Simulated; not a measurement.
Basis sets compared for [Cu(dth)(H2O)2]2+ (C₄H₁₄CuO₂S₂²⁺). Total charge 2; doublet. Geometry PBE-D4/def2-SVP. The program on 4 threads of Intel Xeon Platinum 8488C on a shared host; times are rough, and most runs start from earlier orbitals.

```tsv
atom	x (Å)	y (Å)	z (Å)
Cu1	-0.010	-0.243	1.198
S2	-1.584	-0.389	-0.526
C3	-2.509	1.168	-0.343
C4	-0.550	-0.122	-2.026
C5	0.564	0.887	-1.820
S6	1.578	0.561	-0.318
C7	2.517	-0.942	-0.736
H8	-3.273	1.201	-1.147
H9	-3.016	1.113	0.639
H10	-1.857	2.061	-0.391
H11	-1.235	0.186	-2.846
H12	-0.177	-1.134	-2.285
H13	0.191	1.922	-1.679
H14	1.259	0.912	-2.686
H15	1.875	-1.750	-1.134
H16	3.013	-1.267	0.198
H17	3.290	-0.658	-1.479
O18	1.450	-0.389	2.623
H19	2.068	0.322	2.890
H20	1.492	-1.073	3.323
O21	-1.483	-0.645	2.553
H22	-1.487	-0.328	3.480
H23	-2.116	-1.391	2.511
```

| level | functions | energy (Eh) | HOMO (eV) | LUMO (eV) | wall time |
| --- | --- | --- | --- | --- | --- |
| PBE-D4/def2-SVP | 221 | -2746.0069 | -13.79 | -13.05 | 7 s |
| PBE0-D4/def2-SVP | 221 | -2746.1055 | -15.36 | -12.17 | 10 s |

(1) Estimate the rows for PBE-D4/def2-TZVP (with forces), PBE0-D4/def2-TZVP (with forces).

## Answers

(1) 
```
                          level  functions  energy (Eh)  HOMO (eV)  LUMO (eV)  wall time
 PBE-D4/def2-TZVP (with forces)        389   -2746.8881     -13.72     -12.98       15 s
PBE0-D4/def2-TZVP (with forces)        389   -2746.9700     -15.22     -11.99       57 s
```
